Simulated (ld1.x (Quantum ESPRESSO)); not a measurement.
## Pseudopotential generation for Be: RRKJ, PBEsol, non-relativistic.

beryllium, norm-conserving RRKJ (Kleinman–Bylander form), made with ld1.x (Quantum ESPRESSO) 7.5 (PBEsol, non-relativistic). Core [He], reference 2s1.5 2p0.5. Waves: 2s (bound): rc 2.20 bohr; 2p (bound): rc 4.20 bohr. Local part: all-electron potential smoothed inside 4.10 bohr (lloc = -1). Core correction: Bessel-smoothed model core inside 1.05 bohr. rho0 = 0.005.

All-electron outer shells of the reference configuration (PBEsol, non-relativistic, ld1.x):

```json
{"shell": "2s", "level (eV)": "-5.84", "outermost node (bohr)": "0.60", "outermost maximum (bohr)": "2.04"}
{"shell": "2p", "level (eV)": "-2.25", "outermost node (bohr)": "–", "outermost maximum (bohr)": "2.28"}
```

What the tests gave:

| Quantity | Value |
| --- | --- |
| Cutoffs needed | 12 Ry and 18 Ry (the cutoffs (Ry, on a coarse ladder) from which the occupation-weighted sum of valence levels, in a spherical-Bessel basis at the reference potential, stays within 10 and 1 mRy of its value at 400 Ry) |
| Ghost test | ghost state, extra bound levels that the all-electron valence spectrum of the same l lacks: s at -10.3 eV; a true bound ghost makes a file unfit for plane-wave use (spherical-Bessel basis up to 400 Ry, 20 bohr box) |
| Configuration tests | 1 of 6 tests not solved or not reliable; not counted: 2s1 2p0 (solver errors, printed error -1.9 eV) |

Generation and tests took about 0.62 s on one core of a shared server CPU.
